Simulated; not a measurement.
Program: an electronic-structure code.

Input file:

```yaml
crystal:
  lattice:
    - [7.67918, 0.0, 0.0]
    - [0.0, 7.67918, 0.0]
    - [0.0, 0.0, 18.79802]
  atoms:
    - { symbol: H, position: [0.409392, 0.0, 0.0531971] }
    - { symbol: H, position: [0.090608, 0.0, 0.0531971] }
    - { symbol: H, position: [0.909392, 0.0, 0.0531971] }
    - { symbol: H, position: [0.590608, 0.0, 0.0531971] }
    - { symbol: H, position: [0.409392, 0.5, 0.0531971] }
    - { symbol: H, position: [0.090608, 0.5, 0.0531971] }
    - { symbol: H, position: [0.909392, 0.5, 0.0531971] }
    - { symbol: H, position: [0.590608, 0.5, 0.0531971] }
    - { symbol: Si, position: [0.25, 0.0, 0.0992392] }
    - { symbol: Si, position: [0.75, 0.0, 0.0992392] }
    - { symbol: Si, position: [0.25, 0.5, 0.0992392] }
    - { symbol: Si, position: [0.75, 0.5, 0.0992392] }
    - { symbol: Si, position: [0.28130105, 0.24672435, 0.17091669] }
    - { symbol: Si, position: [0.7827053, 0.24442206, 0.16441689] }
    - { symbol: Si, position: [0.24984636, 0.76231796, 0.1714376] }
    - { symbol: Si, position: [0.76421902, 0.75706523, 0.17051462] }
    - { symbol: Si, position: [0.0284103, 0.21228854, 0.23878071] }
    - { symbol: Si, position: [0.5290495, 0.21263849, 0.23084509] }
    - { symbol: Si, position: [0.00242997, 0.73003392, 0.24426982] }
    - { symbol: Si, position: [0.51729436, 0.73730899, 0.23899106] }
    - { symbol: Si, position: [0.00201318, -0.01772469, 0.31497996] }
    - { symbol: Si, position: [0.52556724, -0.00614702, 0.31826756] }
    - { symbol: Si, position: [0.01012842, 0.47393804, 0.30471691] }
    - { symbol: Si, position: [0.52516059, 0.47417649, 0.30054508] }
    - { symbol: Si, position: [0.26723621, 0.12313943, 0.32049201] }
    - { symbol: Si, position: [0.76449982, 0.10074719, 0.36764004] }
    - { symbol: Si, position: [0.26354257, 0.41641167, 0.3583494] }
    - { symbol: Si, position: [0.77242141, 0.41325385, 0.36819811] }
    - { symbol: F, position: [0.76495355, 0.07318919, 0.45841052] }
    - { symbol: F, position: [0.28759388, 0.44617801, 0.44564607] }
    - { symbol: F, position: [0.76845526, 0.48868591, 0.44893712] }
basis:
  ecutwfc: 420.0
kpoints:
  mp_grid: { grid: [1, 1, 1] }
hamiltonian:
  xc: pbesol
  pseudopotentials: { kind: paw, paw: { folder: soft_1 } }
scf:
  occupations: { method: fermi_dirac, width: 0.05 }
  lower_state_search: "off"
  max_iter: 54
md:
  timestep: -0.5
  n_steps: 25
  ensemble: nvt_langevin
  temperature: 1000.0
  initial_velocities: maxwell_boltzmann
  seed: 485968
  friction: 0.05
  constraints: [{ sites: [0, 1, 2, 3, 4, 5, 6, 7, 8, 9, 10, 11] }]
```

Command:

```bash
$ dft run input.yaml --threads 1 --pin off --max-ram 3072MiB --backend cpu --events-out ev --progress --plain --runs-dir out
```

Q: What does the program answer?

A: The input was rejected before any iteration.

```
Error: invalid value for `md.timestep`: must be finite and > 0; got -0.5 fs
```

Run time: the PBEsol dynamics run behind this (31 atoms in its input) lasted 0.02 s of wall time on one thread of Arm Neoverse V2. The host was shared, so the time is rough. The program was a development build.
